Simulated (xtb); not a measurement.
H$_{8}$NSi$_{3}$, charge +1, singlet, at a GFN2-xTB geometry (a state made from the parent by changing its charge). Base run: GFN2-xTB in xtb.

The xtb input:
```
$ xtb mol.xyz --gfn 2 --chrg 1 --json

# file mol.xyz
12

Si    -1.55075313     0.89716388    -0.06912409
N     -0.10998865     0.06363220    -0.00490269
Si     0.01475963    -1.74910214    -0.26822658
Si     1.50349821     0.87073790     0.33590221
H     -2.77609335     0.16803312    -0.33254431
H     -1.54522544     2.33199805     0.13992357
H      0.78229816    -1.87956521    -1.50035757
H     -1.37520083    -2.18525342    -0.38689204
H      0.69207057    -2.24524977     0.92246084
H      1.91513349     0.31900846     1.62059431
H      1.18338014     2.29622827     0.37834173
H      2.34849174     0.48618017    -0.78692921
```

The base run was repeated with changes; each row names its change, and settings that it needs were set with it.

```json
[
 {"change": "base", "ΔE vs base (kJ/mol)": "0.00", "HOMO-LUMO gap (eV)": "3.27", "G_solv (kcal/mol)": "-", "SCF cycles": "14"},
 {"change": "gbsa = toluene", "ΔE vs base (kJ/mol)": "-157.1", "HOMO-LUMO gap (eV)": "3.33", "G_solv (kcal/mol)": "-37.67", "SCF cycles": "14"},
 {"change": "etemp = 10000", "ΔE vs base (kJ/mol)": "-99.6", "HOMO-LUMO gap (eV)": "3.79", "G_solv (kcal/mol)": "-", "SCF cycles": "14"},
 {"change": "acc = 0.0001", "ΔE vs base (kJ/mol)": "0.00", "HOMO-LUMO gap (eV)": "3.27", "G_solv (kcal/mol)": "-", "SCF cycles": "21"},
 {"change": "alpb = cs2", "ΔE vs base (kJ/mol)": "-132.2", "HOMO-LUMO gap (eV)": "3.33", "G_solv (kcal/mol)": "-31.72", "SCF cycles": "14"},
 {"change": "alpb = ether", "ΔE vs base (kJ/mol)": "-149.9", "HOMO-LUMO gap (eV)": "3.34", "G_solv (kcal/mol)": "-36.09", "SCF cycles": "14"},
 {"change": "etemp = 3000", "ΔE vs base (kJ/mol)": "-0.24", "HOMO-LUMO gap (eV)": "3.28", "G_solv (kcal/mol)": "-", "SCF cycles": "14"},
 {"change": "gbsa = methanol", "ΔE vs base (kJ/mol)": "-165.9", "HOMO-LUMO gap (eV)": "3.36", "G_solv (kcal/mol)": "-40.13", "SCF cycles": "14"},
 {"change": "etemp = 1000", "ΔE vs base (kJ/mol)": "0.00", "HOMO-LUMO gap (eV)": "3.27", "G_solv (kcal/mol)": "-", "SCF cycles": "14"}
]
```

ALPB and GBSA are two models with their own fitted parameters for each solvent, which aren't always the measured dielectric constant.
